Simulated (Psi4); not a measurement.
C2H5N, charge -1, doublet, geometry from GFN2-xTB (a state made from the parent by changing its charge; the spin is typed, not shown lowest) (a gas-phase anion, which may not be bound at this level); MP2/6-31G (Psi4).

A correct input:

Input for Psi4:
```
memory 2 GB

molecule {
-1 2
C 
N  1 1.408405
C  2 1.379739 1 113.906540
H  1 1.127812 2 114.589383 3 72.372770
H  1 1.104080 4 105.888608 2 -121.004583
H  1 1.127094 5 106.851270 4 110.675326
H  3 1.115021 2 118.570369 1 29.249437
H  3 1.097542 7 112.239971 2 -134.966297
}

set basis 6-31g
set reference uhf

energy('mp2')
print_variables()
```

It converges to -133.18772 Eh.

Edit:
```diff
 set basis 6-31g
-set reference uhf
```

Problem. Predict the outcome of the edited job.

Solution. The reference was left at its restricted default for an open shell. The program stops before any SCF cycle: `Fatal Error: RHF: RHF reference is only for singlets.`.

Edit:
```diff
 set reference uhf
+set maxiter 4
```

Problem. What happens when this is run?

Solution. maxiter is too small. The run doesn't converge: `Could not converge SCF iterations in 4 iterations.`.

Edit:
```diff
 molecule {
--1 2
+2 -1
 C
```

Problem. What does the program do after this edit?

Solution. Charge and multiplicity are swapped. The program stops before any SCF cycle: `qcelemental.exceptions.MoleculeFormatError: Unprocessable Molecule remnants under [psi4, xyz, xyz+, psi4+]:`.

Edit:
```diff
 set reference uhf
+set scf_type rijcosx
```

Problem. Predict the outcome of the edited job.

Solution. scf_type has a value that isn't offered. The program stops before any SCF cycle: `Fatal Error: RIJCOSX is not a valid choice`.
